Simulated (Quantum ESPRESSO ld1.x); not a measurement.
All-electron atom: Pu4+ in [Rn] 5f4. Method: Dirac Kohn-Sham, LDA (Slater exchange, Perdew-Zunger correlation), spin-unpolarised, spherical densities, point nucleus; open shells fill j = l - 1/2 first; computed with ld1.x of Quantum ESPRESSO 7.5. Some entries of the table are withheld. Estimate them.

| orbital | occ. | eigenvalue (hartree) | <r^2> (bohr^2) |
|---|---|---|---|
| 1s1/2 | 2 | -4485.50 | 0.0002459 |
| 2s1/2 | 2 | -845.857 | 0.003612 |
| 2p1/2 | 2 | -816.201 | 0.002478 |
| 2p3/2 | 4 | -659.629 | 0.003641 |
| 3s1/2 | 2 | -216.138 | 0.02339 |
| 3p1/2 | 2 | -202.675 | 0.02097 |
| 3p3/2 | 4 | -166.396 | 0.02707 |
| 3d3/2 | 4 | -145.275 | 0.02025 |
| 3d5/2 | 6 | -138.004 | 0.02187 |
| 4s1/2 | 2 | (1) | 0.1080 |
| 4p1/2 | 2 | -50.7857 | 0.1075 |
| 4p3/2 | 4 | -41.2127 | 0.1346 |
| 4d3/2 | 4 | -31.5692 | (2) |
| 4d5/2 | 6 | -29.8218 | (3) |
| 4f5/2 | 6 | -17.1227 | 0.1335 |
| 4f7/2 | 8 | -16.6586 | 0.1376 |
| 5s1/2 | 2 | -13.9549 | 0.4565 |
| 5p1/2 | 2 | -11.5454 | 0.4935 |
| 5p3/2 | 4 | -9.19871 | 0.6183 |
| 5d3/2 | 4 | -5.67719 | (4) |
| 5d5/2 | 6 | -5.32627 | (5) |
| 6s1/2 | 2 | -3.28493 | 2.125 |
| 6p1/2 | 2 | (6) | 2.583 |
| 6p3/2 | 4 | (7) | 3.309 |
| 5f5/2 | 4 | -1.59950 | (8) |
| 5f7/2 | 0 | -1.55405 | (9) |

Answer. 
(1) 4s1/2 eigenvalue (hartree): -56.8797
(2) 4d3/2 <r^2> (bohr^2): 0.1332
(3) 4d5/2 <r^2> (bohr^2): 0.1417
(4) 5d3/2 <r^2> (bohr^2): 0.7708
(5) 5d5/2 <r^2> (bohr^2): 0.8230
(6) 6p1/2 eigenvalue (hartree): -2.55481
(7) 6p3/2 eigenvalue (hartree): -2.13218
(8) 5f5/2 <r^2> (bohr^2): 1.771
(9) 5f7/2 <r^2> (bohr^2): 1.848

The calculation behind this needed 0.94 s of wall time on one thread (processor not recorded).
